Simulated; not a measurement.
Consider the redistribution: `ClC1[SiH2][SiH2]1` + `CC[Si]S` → `C[Si@H]1[SiH2][C@H]1Cl` + `C[Si]S`.

Gas-phase electronic energies from the program, PBE0-D4/def2-TZVP geometries. CCSD(T)/CBS adds triple-zeta CCSD(T) − MP2 to the extrapolated MP2 energy (def2 sets, frozen cores). This one scheme is used for every species. Functionals use def2-TZVPP. B3LYP here is the variant with VWN-RPA as its local correlation; programs differ in this. Each species was taken in one conformer, which may not be the lowest. Close contacts that the SMILES don't draw, and that count in the energies: H···Si 1.61 Å in `ClC1[SiH2][SiH2]1`; H···Si 1.62 Å in `C[Si@H]1[SiH2][C@H]1Cl`.

```csv
level,ΔE (kcal/mol),difference from CCSD(T)/CBS
PBE-D4,-17.0,0.0
B3LYP-D4,-17.1,-0.1
ωB97X-V,-16.9,0.1
PBE,-16.7,0.3
r2SCAN,-18.2,-1.2
PBE0,-17.0,0.0
B3LYP,-16.6,0.4
MP2/def2-TZVPP,-17.5,-0.5
SCS-MP2/def2-TZVPP,-16.5,0.5
CCSD(T)/def2-TZVPP,-16.6,0.4
HF/def2-QZVPP,-16.0,1.0
MP2/def2-QZVPP,-17.7,-0.7
SCS-MP2/def2-QZVPP,-16.7,0.3
HF/CBS(def2),-16.0,1.0
MP2/CBS(def2),-17.9,-0.9
CCSD/CBS(def2),-16.9,0.1
CCSD(T)/CBS,-17.0,0
```

Largest T1 diagnostic among the species: 0.015.

CCSD(T)/CBS has its own doubt, a few kJ/mol and more with outer-core shells, so smaller differences from it don't rank the levels.

Wall-clock times of runs on species here (7 to 12 atoms): PBE-D4/def2-TZVPP single point (4 runs), 2.6 to 4.8 s each on 2 to 4 threads; PBE0-D4/def2-TZVP vibrational analysis (3 runs), 64 s to 6.8 min each on 2 threads. The processor was Arm Neoverse V1 (where recorded). Some hosts were shared, and the program was a development build.
